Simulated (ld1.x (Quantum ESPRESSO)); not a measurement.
**Transferability test, TM potential for Fe (Z = 26)**

ld1.x (Quantum ESPRESSO) 7.5 input, shortened:

```
&input
   title='Fe', zed=26., rel=0, dft='PBE', iswitch=3,
   config='[Ar] 3d6.5 4s1.5 4p0'
 /
 &inputp
   pseudotype=2, tm=.true., lloc=0,
   nlcc=.true.
 /
3
3P  2  1   6.00   0.00  0.80  0.80  0.0
3D  3  2   6.50   0.00  1.00  1.00  0.0
3S  1  0   2.00   0.00  0.80  0.80  0.0
 &test
   configts(1)='3s2 3p6 3d6.5 4s1.5 4p0'
 /
```

Occupied shells without a wave of their own: 4s. They enter only through the test configuration that unscreens the potential, and ld1.x also counts them in the model core charge.

Energies are relative to the spin-unpolarised reference configuration 3s2 3p6 3d6.5 4s1.5 4p0; without spin polarisation the order of configurations can differ from experiment.

ld1.x takes every shell without a wave as core, so the model core holds the 4s electrons as well and exchange and correlation see them twice. This cancels in the reference configuration, but the file is broken for other ones, and its errors say nothing about a proper core correction.

| valence configuration | charge | ΔE all-electron (eV) | error AE − PS (meV) |
| --- | --- | --- | --- |
| 3s2 3p6 3d6 4s2 4p0 | 0 | 0.891 | +18 |
| 3s2 3p6 3d6 4s1 4p0 | +1 | 9.491 | -110 |
| 3s2 3p6 3d6 4s0 4p0 | +2 | 25.484 | -546 |
| 3s2 3p6 3d6 4s1 4p1 | 0 | 4.870 | -36 |
| 3s2 3p6 3d6 4s0 4p1 | +1 | 14.384 | -154 |
| 3s2 3p6 3d7 4s1 4p0 | 0 | -0.196 | -21 |
| 3s2 3p6 3d5 4s2 4p0 | +1 | 15.420 | +32 |

Time and hardware: the run behind this took 1.2 s of wall time on one thread (processor not recorded).
